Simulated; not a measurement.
BeC₄ was relaxed with PBE0-D4 (def2-TZVP) in these states: neutral quintet, neutral singlet, neutral triplet. The geometries follow in no particular order.

A:

```xyz
5

Be    1.1159    0.2077    0.2159
C     0.4777   -1.3375    0.2515
C    -0.7525    0.4761   -0.2141
C     0.0814    1.4808   -0.1474
C    -0.9225   -0.8270   -0.1058
```

B:

```xyz
5

Be   -0.8195   -0.3045   -0.4645
C     0.4614    0.5292   -1.5075
C     0.3358   -0.1066    0.8789
C    -0.8402   -0.3788    1.3842
C     0.8625    0.2608   -0.2912
```

C:

Cartesian coordinates in Å:
```
Be -0.7235 0.0553 -0.5733
C 0.5935 -0.9414 -1.1718
C 0.1904 0.3801 0.8742
C -0.9155 0.9660 0.9166
C 0.8551 -0.4601 -0.0457
```

Task: Judge from the bond lengths which geometry belongs to which state (an estimate).

Result: A is the neutral quintet (Be1–C5 2.308 Å, C2–C5 1.533 Å, Be1–C3 1.936 Å); B is the neutral triplet (Be1–C5 1.783 Å, C2–C5 1.309 Å, Be1–C3 1.783 Å); C is the neutral singlet (Be1–C5 1.742 Å, C2–C5 1.252 Å, Be1–C3 1.742 Å).

At PBE0-D4/def2-TZVP a singlet lies 3.42 eV below the neutral quintet. At PBE0-D4/def2-TZVP a singlet lies 1.76 eV below the neutral triplet. These are the stationary points nearest to one start from a short search; other shapes may lie lower in each state.

Timing: 3 timed runs behind this (PBE0-D4/def2-TZVP relaxation; inputs of 5 atoms) took 5.5 to 51 s of wall time each, on 4 threads of Arm Neoverse V1. Launch command: `dft run in.yaml --threads 4 --pin off --events-out ev --progress --plain --max-ram 3916MiB`. The hosts were shared with other jobs. The program was a development build.
